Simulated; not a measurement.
Relaxation of C3H10S2Si (16 atoms, charge 0, multiplicity 1), to a largest force component of 0.015 eV/Å in at most 40 steps.

Level of theory: RKS BHLYP/6-31G.

```xyz
16
Properties=species:S:1:pos:R:3
C 0.694 -2.347 -0.747
Si 0.612 -0.547 -0.194
C 1.002 0.640 -1.563
S -1.282 -0.077 0.530
C -1.101 1.451 1.415
S -2.679 2.078 2.075
H -0.035 -2.469 -1.573
H 0.422 -2.970 0.048
H 1.644 -2.565 -1.075
H 1.551 -0.353 0.968
H 0.321 0.556 -2.362
H 2.057 0.451 -1.926
H 0.966 1.701 -1.213
H -0.703 2.236 0.795
H -0.424 1.278 2.277
H -3.070 0.915 2.590
```

Task: Where does it end, and by what steps?

Result: The run converged. Limits of this set-up: no polarisation functions. After 12 steps the energy has fallen by 0.644 eV; H16 moved furthest, 0.55 Å.

```tsv
step	energy less start (eV)	largest force component (eV/Å)	accepted
0	0.0000	3.203	yes
1	-0.5506	0.750	yes
2	-0.6144	0.460	yes
3	-0.6350	0.174	yes
4	-0.6393	0.055	yes
5	-0.6412	0.016	yes
6	-0.6413	0.128	yes
7	-0.6431	0.054	yes
8	-0.6437	0.017	yes
9	-0.6440	0.031	yes
10	-0.6441	0.056	yes
11	-0.6444	0.018	yes
12	-0.6444	0.005	yes
```

```xyz
16
Properties=species:S:1:pos:R:3
C 0.643 -2.354 -0.784
Si 0.643 -0.553 -0.192
C 1.190 0.653 -1.551
S -1.467 -0.126 0.455
C -1.257 1.524 1.330
S -2.778 1.999 2.299
H -0.039 -2.484 -1.620
H 0.340 -3.025 0.012
H 1.640 -2.638 -1.112
H 1.509 -0.376 1.015
H 0.547 0.562 -2.422
H 2.212 0.435 -1.854
H 1.154 1.683 -1.209
H -1.126 2.315 0.606
H -0.403 1.482 1.991
H -2.832 0.882 3.081
```

Whether the end is a true minimum wasn't checked by a vibrational analysis.

Run time: 2.9 min on 1 thread of Arm Neoverse N1, on a shared host, peak memory 0.23 GiB.
